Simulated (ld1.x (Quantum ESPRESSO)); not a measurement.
# Scattering properties, PAW potential for americium

ld1.x (Quantum ESPRESSO) 7.5 input, shortened:

```
&input
   title='Am', zed=95., rel=2, dft='PW91', iswitch=3,
   config='[Rn] 5f7 6d0 7s2 7p0', rel_dist='average'
 /
 &inputp
   pseudotype=3, lpaw=.true., tm=.true., lloc=-1, rcloc=2.95,
   nlcc=.true., new_core_ps=.true., rcore=1.10,
   which_augfun='PSQ', rmatch_augfun_nc=.true.
 /
8
6S  1  0   2.00   0.00  1.75  2.00  0.0
7S  2  0   2.00   0.00  1.75  2.00  0.0
6P  2  1   6.00   0.00  3.15  3.50  0.0
7P  3  1   0.00   0.00  3.15  3.50  0.0
5D  3  2  10.00   0.00  1.20  1.30  0.0
6D  4  2   0.00   0.00  1.20  1.30  0.0
5F  4  3   7.00   0.00  1.35  1.45  0.0
5F  4  3   0.00   0.85  1.35  1.45  0.0
 &test
   configts(1)='5d10 5f7 6s2 6p6 6d0 7s2 7p0'
 /
```

Open shells are filled in proportion to 2j + 1 (rel_dist='average').

The phase is arctan(r·u′/u) with u = r·R(r), unwrapped; energies in Ry, scanned from -10 to 5 Ry. A pole is an energy at which the radial function vanishes at the test radius. The pseudo phase is shifted by a multiple of π to meet the all-electron one at the reference energy, and phase errors are pseudo minus all-electron; the curves can meet again beyond the range given. Levels narrower than the energy grid can be missing from the lists of poles.

**Question.** For each channel, where are the poles, and over which energies does the pseudopotential scatter like the atom?

**Answer.**

| channel | radius (bohr) | reference energy (Ry) | poles, all-electron | poles, pseudo | unbroken range about the reference energy with phases within 0.05 rad | phase error 1 Ry above the reference energy (rad) |
| --- | --- | --- | --- | --- | --- | --- |
| s | 3.82 | -0.29 | -3.71, 0.68 | -3.71, 0.67, 3.98 | below 1.8 | -0.004 |
| p1/2 | 3.82 | -0.10 | -2.25, 1.38 | -2.25, 1.18, 4.38 | below 1.4 | -0.027 |
| p3/2 | 3.82 | -0.06 | -1.45, 1.93 | -1.45, -0.21, 0.95 | -0.2 to 0.0 | -0.273 |
| d3/2 | 3.82 | -0.11 | 0.27, 3.47 | 0.27, 3.60 | below 1.4 | +0.005 |
| d5/2 | 3.82 | -0.08 | 0.36, 3.62 | 0.36, 3.75 | below 1.5 | +0.004 |
| f5/2 | 3.82 | -0.23 | -0.20, 2.31 | -0.20, 2.31 | below 3.7 | +0.000 |
| f7/2 | 3.82 | -0.15 | -0.12, 2.35 | -0.12, 2.35 | below 3.8 | +0.000 |

The ghost test of this file was not conclusive.

Phases in the p3/2 channel:

```
E (Ry)  all-electron  pseudo
-10.00         1.486   4.628
 -9.76         1.485   4.627
 -9.52         1.484   4.626
 -9.28         1.483   4.625
 -9.04         1.482   4.624
 -8.80         1.480   4.622
 -8.56         1.479   4.621
 -8.32         1.478   4.620
 -8.08         1.476   4.619
 -7.84         1.475   4.617
 -7.60         1.473   4.615
 -7.36         1.472   4.614
 -7.12         1.470   4.612
 -6.88         1.468   4.610
 -6.64         1.466   4.609
 -6.40         1.464   4.606
 -6.16         1.462   4.604
 -5.92         1.459   4.602
 -5.68         1.457   4.600
 -5.44         1.454   4.597
 -5.20         1.451   4.595
 -4.96         1.448   4.591
 -4.72         1.444   4.588
 -4.48         1.441   4.585
 -4.24         1.437   4.581
 -4.00         1.432   4.577
 -3.76         1.427   4.572
 -3.52         1.421   4.567
 -3.28         1.415   4.561
 -3.04         1.407   4.555
 -2.80         1.398   4.547
 -2.56         1.387   4.537
 -2.32         1.373   4.525
 -2.08         1.353   4.507
 -1.84         1.314   4.472
 -1.60         1.069   4.249
 -1.36        -1.698   1.456
 -1.12        -1.780   1.383
 -0.88        -1.828   1.344
 -0.64        -1.881   1.305
 -0.40        -1.955   1.260
 -0.16        -2.082  -2.112
  0.08        -2.350  -2.407
  0.32        -3.032  -3.706
  0.56        -3.926  -4.451
  0.80        -4.324  -4.649
  1.04        -4.494  -4.742
  1.28        -4.586  -4.803
  1.52        -4.645  -4.853
  1.76        -4.688  -4.901
  2.00        -4.722  -4.956
  2.24        -4.753  -5.024
  2.48        -4.783  -5.120
  2.72        -4.815  -5.272
  2.96        -4.852  -5.545
  3.20        -4.901  -6.052
  3.44        -4.975  -6.702
  3.68        -5.107  -7.135
  3.92        -5.425  -7.362
  4.16        -6.356  -7.491
  4.40        -7.216  -7.572
  4.64        -7.503  -7.627
  4.88        -7.625  -7.667
```

Run time: the calculation behind this took 6.8 s of wall time on one thread (processor not recorded).
